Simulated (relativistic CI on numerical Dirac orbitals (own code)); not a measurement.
What each ingredient does to the levels of Cf LXI

Base calculation: Dirac-Coulomb-Breit CI, orbitals from a KLI potential per configuration, QED by a radiative potential, unscaled Slater integrals.

CI space (outside the closed core [Ar] 3d10): 4s2 4p6 4d2, 4s2 4p6 4d 4f, 4s2 4p5 4d3, 4s2 4p5 4d2 4f, 4s 4p6 4d3, 4s 4p6 4d2 4f, 4s2 4p6 4f 5s, 4s2 4p6 4d 5s, 4s2 4p6 4d 5p, 4s2 4p6 4f2, 4s2 4p5 4f3, 4s 4p6 4f3, 4s2 4p6 4f 5p, 4s2 4p5 4f2 5p, 4s 4p6 4f2 5p. Double excitations out of closed p, d and f shells are left out; levels of such configurations are missing from the list, as are those of other unlisted configurations, and high levels can miss mixing partners.

Variants: (1) P86 correlation estimate; (2) QED terms removed; (3) only the first configuration. Shifts of the energy above 4s2 4p6 4d2 3F_2, in eV, for the lowest level and the first level of each name with at least 55 % of one term (blank where a level changes its place among those of its configuration and J or its character, or is not in the variant):

```tsv
Level	Base	Δ(1)	Δ(2)	Δ(3)
4s2 4p6 4d2 3F_2	0.000	0.000	0.000	0.000
4s2 4p6 4d2 3P_0	13.988	-0.001	-0.001	+0.166
4s2 4p6 4d2 3F_3	80.535	+0.001	-0.173	0.000
4s2 4p6 4d2 3P_1	88.888	0.000	-0.172	+0.376
4s2 4p6 4d2 1G_4	89.026	+0.001	-0.173	+0.240
4s2 4p6 4d2 3F_4	165.891	+0.001	-0.345	+0.121
4s2 4p6 4d2 1S_0	185.469	-0.004	-0.346	-0.272
4s2 4p6 4d 4f 3H°_4	376.645	+2.096	+0.035	
4s2 4p5 4d3 3P°_1	418.458	+0.254	+0.604	
4s2 4p5 4d3 3I°_7	419.213	+0.237	+0.613
```

At this charge energies of transitions that change n are usually good to better than 1 %, and those within a shell (Δn = 0) to a few per cent.

Ionisation energy from the two ground configurations alone: base 3915.83 eV; P86 correlation estimate 3917.9 eV. The NIST ASD value (theoretical) is 3915 eV.

LS names give the leading component of a level, which can be under half, so a name can repeat, a term be missing and a line seem to break the LS rules.

Timing: 4 timed runs behind this took 0.05 to 1.2 s of wall time each, on one thread of Intel Xeon 6975P-C (Granite Rapids). The hosts were shared with other jobs.
